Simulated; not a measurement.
Reactions of C2H10N2Si, SMILES `CC(N)N[SiH3]`.

Computed with an electronic-structure code on PBE0-D4/def2-TZVP structures; ΔE is electronic, products minus reactants. CBS: MP2 limit from def2 TZ/QZ plus the TZ coupled-cluster correction, frozen cores. This one scheme is used for every species, atoms too. Double bonds are as drawn, so ΔE can hold a change between cis and trans. DFT in def2-TZVPP. B3LYP here is the variant with VWN-RPA as its local correlation; programs differ in this. Open shells (•) are unrestricted, without spin–orbit coupling. Spin–orbit coupling would lower the free atoms: a little for C, Si. Bonds to Ga, Se are less sure, by a few kJ/mol each and by 10 to 20 or more in all where they break to atoms, as the def2 sets lack core-valence functions. Scalar relativity is left out up to krypton. One conformer a species, not always the lowest.

```json
{"reaction": "`CC(N)N[SiH3]` + H₂O → `NC(O)N[SiH3]` + CH₄", "B3LYP-D4 (kJ/mol)": "-3", "CCSD(T)/CBS(def2) (kJ/mol)": "7"}
{"reaction": "`CC(N)N[SiH3]` + `N[SiH](N)N` → `N[SiH](N)N[SiH3]` + `CC(N)N`", "B3LYP-D4 (kJ/mol)": "-9", "CCSD(T)/CBS(def2) (kJ/mol)": "-11"}
{"reaction": "`CC(N)N[SiH3]` + `B/C=C/O` → `B/C=C/O[SiH3]` + `CC(N)N`", "B3LYP-D4 (kJ/mol)": "-25", "CCSD(T)/CBS(def2) (kJ/mol)": "-28"}
{"reaction": "`CC(N)N[SiH3]` + `[F][Ga]([F])[SeH]` → `C[Se][Ga]([F])[F]` + `NCN[SiH3]`", "B3LYP-D4 (kJ/mol)": "17", "CCSD(T)/CBS(def2) (kJ/mol)": "21"}
{"reaction": "`CC(N)N[SiH3]` → `C[Si](C)(N)N`", "B3LYP-D4 (kJ/mol)": "-233", "CCSD(T)/CBS(def2) (kJ/mol)": "-239"}
{"reaction": "`CC(N)N[SiH3]` + `N=C[SeH]` → `[SiH3]/N=C\\[SeH]` + `CC(N)N`", "B3LYP-D4 (kJ/mol)": "-3", "CCSD(T)/CBS(def2) (kJ/mol)": "-1"}
{"reaction": "`CC(N)N[SiH3]` → 2 C• + 10 H• + 2 N• + Si•", "B3LYP-D4 (kJ/mol)": "5342", "CCSD(T)/CBS(def2) (kJ/mol)": "5324"}
{"reaction": "`CC(N)N[SiH3]` + `C[SiH2]O` → `C[SiH2]O[SiH3]` + `CC(N)N`", "B3LYP-D4 (kJ/mol)": "-61", "CCSD(T)/CBS(def2) (kJ/mol)": "-62"}
{"reaction": "`CC(N)N[SiH3]` + CH₃NH₂ → `CNC(C)N` + `N[SiH3]`", "B3LYP-D4 (kJ/mol)": "-7", "CCSD(T)/CBS(def2) (kJ/mol)": "-11"}
{"reaction": "`CC(N)N[SiH3]` → `[CH2]` (triplet) + `NCN[SiH3]`", "B3LYP-D4 (kJ/mol)": "441", "CCSD(T)/CBS(def2) (kJ/mol)": "451"}
```

Largest T1 diagnostic: 0.013, for `B/C=C/O`.

Wall times of runs on species here (3 to 15 atoms): PBE0-D4/def2-TZVPP single point (21 runs), 0.2 to 6.5 s each on 2 to 4 threads; B3LYP-D4/def2-TZVPP single point (21 runs), 0.25 to 11 s each on 2 to 4 threads; PBE0-D4/def2-TZVP relaxation (21 runs), 0.8 to 92 s each on 2 to 4 threads; CCSD(T)/def2-TZVPP single point (21 runs), 0.3 s to 18 min each on 2 to 4 threads, plus one NVIDIA H100 GPU for 3 of the runs; PBE0-D4/def2-TZVP vibrational analysis (15 runs), 0.8 s to 6.1 min each on 2 to 4 threads. They ran on various AMD EPYC, Arm Neoverse and Intel Xeon processors (where recorded). Some hosts and some GPUs were shared with other jobs. The program was a development build.
